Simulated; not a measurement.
A geometry optimisation was started from the structure below. ZnH2 (intended: SMILES [ZnH2]), all coordinates scaled by 1.25.

```xyz
3

Zn     0.0001    -0.0008     0.0000
H      0.3264    -1.8425     0.1109
H     -0.3265     1.8433    -0.1110
```
Charge 0, spin multiplicity 1.

**Question.** What does the optimisation end at, by frozen-core CCSD(T)/def2-TZVP, restricted?

**Answer.** After 5 energy evaluations the energy has fallen by 21.3 kcal/mol and the intended bonds are there. Against the start: Newly counted as bonds: Zn1–H2 (1.87 → 1.54 Å), Zn1–H3 (1.88 → 1.54 Å). The end point (D∞h): minimum.

Final geometry:
Bond lengths (Å): Zn1–H2 1.542, Zn1–H3 1.542; angles (°): H2–Zn1–H3 180.0.

Frozen core orbitals: 5, fewer than the noble-gas cores hold. Bonds are judged by distance (1.2 times the sum of covalent radii, 1.32 for bridging hydrogen, 1.5 where pieces are held stiffly; atoms across a flat four-ring of two O, N, S or halogen bridges, and doubly bridged s-block atoms, are not joined).
